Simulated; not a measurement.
Input (CAM-B3LYP/def2-TZVPD):

Input:
```yaml
crystal:
  periodic: [false, false, false]
  atoms:
    - {symbol: Cs, position_ang: [-0.00000000, -0.00000000, -0.33804873]}
    - {symbol: F, position_ang: [0.00000000, 0.00000000, 2.06585338]}
basis:
  gaussian:
    orbitals: def2-TZVPD
hamiltonian:
  xc: {name: CAM-B3LYP}
magnetization: {spin_polarized: true, initial_magnetization: 2}
```

Output:

```
Functional definition: CAM-B3LYP
integrals: 0.02 GiB planned
506 factors; their error is unknown
integrals: 0.05 GiB planned
222 factors; integrals over basis functions are off by at most 4.8e-5 eV
mean field: 0.24 GiB planned
mean field evaluation 1: about -3260.7552 eV, gradient 8.9e0 eV
mean field evaluation 2: about -3260.8966 eV, gradient 8.4e0 eV
mean field evaluation 4: about -3261.0996 eV, gradient 1.9e-1 eV
mean field evaluation 8: about -3261.1058 eV, gradient 6.6e-3 eV
mean field evaluation 16: about -3261.1058 eV, gradient 5.4e-5 eV
mean field evaluation 32: about -3261.1058 eV, gradient 2.4e-5 eV
mean field -3261.10579038 eV, -119.8434273396 hartree, gradient 2.4e-5 eV, S^2 2.002869; 3 other end points of the search recorded, 0 dependent functions left out
reference -3261.10587968 eV, -119.8434306213 hartree; 10, 8 occupied and 62, 64 virtual orbitals, 506 factors
Total energy: -3261.10587968 eV, -119.8434306213 hartree
```

This state (charge 0, triplet) is run at the relaxed geometry of the species with charge 0 and multiplicity 1, and is a spin state other than that species' own.
